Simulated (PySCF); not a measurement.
Record of a relaxation.

Hf(C5H4OH)Cl3, C5H5Cl3HfO (singlet state).
Bonds: Hf1–C2, Hf1–C4, Hf1–C5, Hf1–C6, Hf1–C7, Hf1–Cl13, Hf1–Cl14, Hf1–Cl15, C2–O3, C2–C4, C2–C7, C4–C5, C5–C6, C6–C7. Hydrogens: H8 on O3; H9 on C4; H10 on C5; H11 on C6; H12 on C7.

Computed by this run: PBE0-D3(BJ)/def2-SVP geometry optimisation, gas phase, def2 core potentials past Kr (PySCF 2.14.0); density fitting, grid level 1; the optimiser is geomeTRIC in internal coordinates, started from a GFN2-xTB structure with every atom displaced at random (about 0.03 Å). 11 of its 14 geometries are shown. The frame can shift and turn from step to step; on so coarse a grid that alone can change the energy by a few meV, and forces under 0.02 eV/Å are noise.

Step 0: E = -46156.8694 eV, largest atomic force 7.350 eV/Å
```
atom  x, y, z in Å  |  force x, y, z in eV/Å
Hf1    -0.002    0.176   -1.335   -2.328   1.893  -1.342
C2      0.753   -0.594    0.759    2.332   1.136   1.577
O3      1.817   -1.381    0.749    1.802   2.153   0.335
C4      0.929    0.842    0.782   -6.832  -2.650  -0.582
C5     -0.523    1.300    0.733    2.321   0.873   1.685
C6     -1.393    0.220    0.703    0.859  -1.357   0.719
C7     -0.559   -0.982    0.691   -2.451   0.862   0.559
H8      1.674   -2.286    0.669   -0.892  -2.516  -0.280
H9      1.718    1.429    1.035    2.762   1.686   0.355
H10    -0.820    2.339    0.960    0.109  -0.332  -0.620
H11    -2.484    0.226    0.826    0.351   0.114  -0.436
H12    -0.939   -1.988    0.783   -0.009  -0.430  -0.322
Cl13    1.390    1.534   -2.459    1.656   1.346  -0.800
Cl14   -1.954    0.860   -2.511   -0.224  -0.063   0.254
Cl15    0.360   -1.771   -2.341    0.544  -2.716  -1.104
```

Step 1: E = -46157.9822 eV, largest atomic force 1.678 eV/Å
```
atom  x, y, z in Å  |  force x, y, z in eV/Å
Hf1    -0.042    0.193   -1.404   -0.485   0.366  -1.564
C2      0.790   -0.588    0.804    0.485  -0.289   0.176
O3      1.866   -1.386    0.799    0.353   0.363   0.107
C4      0.848    0.828    0.775   -0.276   0.472   0.590
C5     -0.505    1.321    0.791    0.797  -0.590   0.369
C6     -1.345    0.207    0.745   -0.366  -0.589   0.328
C7     -0.553   -0.990    0.718   -0.536   0.531   0.203
H8      1.617   -2.311    0.719   -0.149  -0.089  -0.058
H9      1.704    1.462    0.997    0.273  -0.172  -0.389
H10    -0.792    2.356    0.979   -0.048   0.012  -0.397
H11    -2.426    0.215    0.848   -0.138   0.062  -0.306
H12    -0.930   -2.011    0.778    0.009  -0.006  -0.223
Cl13    1.444    1.666   -2.544   -0.069  -0.222   0.416
Cl14   -2.059    0.867   -2.478    0.162  -0.116   0.338
Cl15    0.351   -1.905   -2.484   -0.012   0.266   0.407
```

Step 3: E = -46158.2318 eV, largest atomic force 0.656 eV/Å
```
atom  x, y, z in Å  |  force x, y, z in eV/Å
Hf1    -0.122    0.240   -1.410   -0.175   0.096   0.209
C2      0.825   -0.617    0.805   -0.338   0.056  -0.385
O3      1.928   -1.381    0.762   -0.372  -0.269   0.026
C4      0.868    0.800    0.794    0.597   0.006   0.272
C5     -0.464    1.282    0.826   -0.344  -0.099   0.005
C6     -1.340    0.174    0.783    0.204   0.154  -0.039
C7     -0.551   -1.006    0.717    0.479  -0.143   0.139
H8      1.666   -2.306    0.626    0.152   0.229   0.011
H9      1.782    1.399    0.868   -0.190  -0.130  -0.115
H10    -0.756    2.329    0.893   -0.019   0.013  -0.095
H11    -2.428    0.211    0.793    0.017  -0.001  -0.075
H12    -0.924   -2.030    0.679    0.013   0.027  -0.029
Cl13    1.412    1.749   -2.363    0.137   0.072   0.092
Cl14   -2.187    0.928   -2.279   -0.226   0.083  -0.054
Cl15    0.259   -1.847   -2.450    0.066  -0.095   0.037
```

Step 4: E = -46158.2640 eV, largest atomic force 0.460 eV/Å
```
atom  x, y, z in Å  |  force x, y, z in eV/Å
Hf1    -0.161    0.290   -1.391   -0.252   0.088   0.375
C2      0.833   -0.643    0.776   -0.236   0.081  -0.287
O3      1.933   -1.407    0.699   -0.187  -0.175   0.037
C4      0.888    0.771    0.817    0.191  -0.073  -0.001
C5     -0.447    1.257    0.859   -0.143  -0.054  -0.054
C6     -1.325    0.150    0.800    0.133   0.203  -0.111
C7     -0.540   -1.027    0.700    0.331  -0.152   0.034
H8      1.680   -2.324    0.525    0.063   0.105  -0.008
H9      1.813    1.348    0.832   -0.101   0.029   0.034
H10    -0.746    2.304    0.888    0.025   0.011   0.048
H11    -2.413    0.201    0.774    0.017  -0.035   0.028
H12    -0.913   -2.048    0.608   -0.004   0.003   0.035
Cl13    1.412    1.830   -2.216    0.064   0.061  -0.025
Cl14   -2.269    1.008   -2.175    0.032   0.008  -0.045
Cl15    0.223   -1.785   -2.450    0.069  -0.100  -0.061
```

Step 5: E = -46158.2744 eV, largest atomic force 0.227 eV/Å
```
atom  x, y, z in Å  |  force x, y, z in eV/Å
Hf1    -0.177    0.316   -1.376   -0.138   0.038   0.176
C2      0.837   -0.653    0.750   -0.034   0.036  -0.124
O3      1.928   -1.423    0.655    0.006  -0.021   0.053
C4      0.896    0.759    0.824   -0.010  -0.086  -0.050
C5     -0.443    1.244    0.882    0.021  -0.041  -0.016
C6     -1.316    0.137    0.809    0.015   0.047  -0.063
C7     -0.529   -1.041    0.687    0.055   0.001   0.011
H8      1.676   -2.333    0.462   -0.006  -0.005  -0.037
H9      1.815    1.340    0.838   -0.002   0.054   0.040
H10    -0.743    2.291    0.926    0.024  -0.009   0.055
H11    -2.403    0.183    0.788    0.003  -0.026   0.039
H12    -0.901   -2.060    0.584   -0.010  -0.004   0.023
Cl13    1.398    1.872   -2.177    0.020   0.025  -0.029
Cl14   -2.288    1.040   -2.143    0.015   0.010  -0.048
Cl15    0.218   -1.748   -2.467    0.043  -0.019  -0.029
```

Step 6: E = -46158.2810 eV, largest atomic force 0.209 eV/Å
```
atom  x, y, z in Å  |  force x, y, z in eV/Å
Hf1    -0.204    0.357   -1.355   -0.046   0.026  -0.091
C2      0.846   -0.670    0.709    0.163  -0.044   0.050
O3      1.931   -1.442    0.583    0.125   0.097   0.049
C4      0.906    0.738    0.833   -0.120  -0.034  -0.059
C5     -0.434    1.216    0.926    0.109   0.029   0.016
C6     -1.303    0.112    0.830   -0.050  -0.094   0.008
C7     -0.514   -1.061    0.666   -0.199   0.064  -0.014
H8      1.676   -2.341    0.352   -0.044  -0.076  -0.062
H9      1.817    1.330    0.855    0.061   0.036   0.025
H10    -0.732    2.261    1.011    0.010  -0.015   0.038
H11    -2.391    0.149    0.830   -0.004  -0.007   0.035
H12    -0.883   -2.079    0.548   -0.008  -0.010  -0.004
Cl13    1.365    1.937   -2.138   -0.029  -0.026  -0.007
Cl14   -2.320    1.093   -2.100    0.030  -0.009  -0.017
Cl15    0.206   -1.677   -2.507    0.003   0.065   0.034
```

Step 8: E = -46158.2891 eV, largest atomic force 0.173 eV/Å
```
atom  x, y, z in Å  |  force x, y, z in eV/Å
Hf1    -0.264    0.434   -1.320    0.045   0.059  -0.150
C2      0.870   -0.702    0.638    0.115  -0.052   0.119
O3      1.955   -1.460    0.438    0.038   0.050  -0.004
C4      0.928    0.696    0.843   -0.062   0.047  -0.017
C5     -0.406    1.161    1.016    0.048   0.010  -0.002
C6     -1.278    0.060    0.885   -0.017  -0.083   0.044
C7     -0.491   -1.097    0.628   -0.123   0.051  -0.002
H8      1.697   -2.325    0.101   -0.015  -0.021  -0.041
H9      1.834    1.298    0.875    0.035  -0.029  -0.008
H10    -0.698    2.197    1.187   -0.013  -0.007   0.012
H11    -2.365    0.085    0.941   -0.004   0.017   0.011
H12    -0.864   -2.109    0.473    0.003   0.003  -0.023
Cl13    1.284    2.041   -2.087   -0.031  -0.032   0.008
Cl14   -2.392    1.184   -2.007   -0.004  -0.020   0.000
Cl15    0.157   -1.538   -2.566   -0.014   0.007   0.051
```

Step 9: E = -46158.2913 eV, largest atomic force 0.061 eV/Å
```
atom  x, y, z in Å  |  force x, y, z in eV/Å
Hf1    -0.283    0.448   -1.312    0.033   0.045  -0.023
C2      0.879   -0.708    0.624   -0.008   0.001   0.049
O3      1.965   -1.457    0.397   -0.026  -0.020  -0.020
C4      0.935    0.689    0.842    0.020   0.032  -0.006
C5     -0.397    1.150    1.039   -0.022  -0.004  -0.018
C6     -1.270    0.049    0.907    0.004  -0.008   0.015
C7     -0.486   -1.103    0.623    0.015   0.000   0.011
H8      1.705   -2.304    0.015    0.009   0.017  -0.012
H9      1.843    1.289    0.870    0.000  -0.029  -0.009
H10    -0.688    2.183    1.229   -0.011  -0.002   0.011
H11    -2.356    0.073    0.981    0.000   0.013   0.002
H12    -0.860   -2.113    0.457    0.005   0.004  -0.012
Cl13    1.258    2.055   -2.085   -0.003  -0.002   0.001
Cl14   -2.417    1.191   -1.983   -0.012  -0.017   0.000
Cl15    0.138   -1.518   -2.562   -0.003  -0.031   0.012
```

Step 10: E = -46158.2919 eV, largest atomic force 0.053 eV/Å
```
atom  x, y, z in Å  |  force x, y, z in eV/Å
Hf1    -0.288    0.448   -1.310    0.018   0.031   0.024
C2      0.882   -0.707    0.623   -0.049   0.022   0.001
O3      1.967   -1.454    0.384   -0.029  -0.032  -0.010
C4      0.938    0.690    0.841    0.018   0.010  -0.002
C5     -0.393    1.150    1.044   -0.016  -0.007  -0.020
C6     -1.267    0.048    0.917    0.015   0.011  -0.004
C7     -0.484   -1.102    0.627    0.039  -0.017   0.016
H8      1.706   -2.292   -0.020    0.009   0.020  -0.003
H9      1.848    1.287    0.865   -0.009  -0.012  -0.007
H10    -0.686    2.182    1.240   -0.005   0.000   0.008
H11    -2.352    0.073    0.996    0.002   0.006  -0.002
H12    -0.859   -2.111    0.458    0.003   0.002  -0.004
Cl13    1.249    2.053   -2.091    0.007   0.009   0.002
Cl14   -2.426    1.184   -1.978   -0.005  -0.014   0.004
Cl15    0.131   -1.524   -2.551    0.001  -0.029  -0.003
```

Step 12: E = -46158.2925 eV, largest atomic force 0.033 eV/Å
```
atom  x, y, z in Å  |  force x, y, z in eV/Å
Hf1    -0.289    0.450   -1.304    0.015   0.004   0.011
C2      0.882   -0.708    0.621   -0.016   0.010  -0.027
O3      1.962   -1.457    0.366    0.006  -0.006   0.015
C4      0.942    0.689    0.841   -0.004  -0.016   0.002
C5     -0.389    1.150    1.050    0.006   0.005  -0.004
C6     -1.263    0.049    0.925   -0.003   0.003  -0.008
C7     -0.483   -1.102    0.631   -0.005  -0.005   0.014
H8      1.697   -2.276   -0.070   -0.003  -0.001  -0.006
H9      1.853    1.282    0.860   -0.001   0.008  -0.002
H10    -0.681    2.181    1.252    0.003   0.000   0.002
H11    -2.348    0.077    1.009    0.001  -0.001   0.000
H12    -0.858   -2.110    0.459   -0.002  -0.001   0.002
Cl13    1.247    2.055   -2.088   -0.001   0.005   0.001
Cl14   -2.432    1.174   -1.969   -0.001  -0.004   0.004
Cl15    0.128   -1.531   -2.536    0.002   0.000  -0.004
```

Step 13: E = -46158.2927 eV, largest atomic force 0.020 eV/Å
```
atom  x, y, z in Å  |  force x, y, z in eV/Å
Hf1    -0.287    0.452   -1.302    0.012  -0.002  -0.008
C2      0.879   -0.710    0.620    0.009  -0.001  -0.017
O3      1.958   -1.461    0.363    0.010   0.003   0.017
C4      0.943    0.686    0.842   -0.006  -0.013   0.004
C5     -0.387    1.150    1.051    0.007   0.005   0.004
C6     -1.263    0.050    0.925   -0.008  -0.003  -0.002
C7     -0.485   -1.102    0.631   -0.019   0.003   0.006
H8      1.691   -2.274   -0.085   -0.004  -0.006  -0.006
H9      1.855    1.278    0.861    0.002   0.005  -0.001
H10    -0.678    2.180    1.255    0.004   0.001  -0.002
H11    -2.348    0.080    1.008   -0.001  -0.001   0.001
H12    -0.862   -2.109    0.458   -0.003   0.000   0.001
Cl13    1.251    2.058   -2.083   -0.006   0.001  -0.001
Cl14   -2.430    1.175   -1.967   -0.001  -0.001   0.003
Cl15    0.130   -1.531   -2.534    0.003   0.009   0.002
```

Problem. Summarise the path.

Solution. The energy falls by 32.82 kcal/mol from step 0 to step 13; nine tenths of that is first reached at step 3. It falls at every step. The largest force goes from 7.350 to 0.020 eV/Å. Among the bonds Hf1–C2 changes most, from 2.356 to 2.530 Å; the atoms move by 0.157 Å rms after alignment.

Problem. Follow the three bonds and two angles with the largest change from start to end.

Solution. 
| step | E above end (kcal/mol) | largest force (eV/Å) | Hf1–C2 (Å) | Hf1–Cl15 (Å) | Hf1–Cl13 (Å) | Hf1–C5–H10 (°) | Hf1–C4–H9 (°) |
| --- | --- | --- | --- | --- | --- | --- | --- |
| 0 | 32.82 | 7.350 | 2.356 | 2.221 | 2.246 | 132.3 | 132.8 |
| 1 | 7.16 | 1.678 | 2.486 | 2.391 | 2.383 | 128.7 | 128.4 |
| 2 | 3.86 | 0.729 | 2.524 | 2.383 | 2.373 | 125.0 | 125.5 |
| 3 | 1.41 | 0.656 | 2.557 | 2.363 | 2.353 | 119.6 | 121.1 |
| 4 | 0.66 | 0.460 | 2.560 | 2.361 | 2.351 | 115.7 | 118.2 |
| 5 | 0.42 | 0.227 | 2.547 | 2.367 | 2.355 | 115.5 | 118.1 |
| 6 | 0.27 | 0.209 | 2.534 | 2.373 | 2.359 | 115.8 | 118.4 |
| 7 | 0.19 | 0.261 | 2.529 | 2.373 | 2.361 | 116.0 | 118.6 |
| 8 | 0.08 | 0.173 | 2.532 | 2.370 | 2.360 | 116.6 | 118.9 |
| 9 | 0.03 | 0.061 | 2.537 | 2.367 | 2.357 | 116.8 | 119.0 |
| 10 | 0.02 | 0.053 | 2.537 | 2.367 | 2.356 | 117.0 | 119.0 |
| 11 | 0.01 | 0.052 | 2.536 | 2.369 | 2.356 | 117.1 | 118.9 |
| 12 | 0.01 | 0.033 | 2.533 | 2.370 | 2.356 | 117.2 | 118.9 |
| 13 | 0.00 | 0.020 | 2.530 | 2.372 | 2.357 | 117.3 | 118.8 |

What follows is the cost of the whole optimisation. On one thread, Arm Neoverse V2 (aarch64), no GPU, shared host, this took 7.5 min wall and 1.0 GiB of memory at its peak.
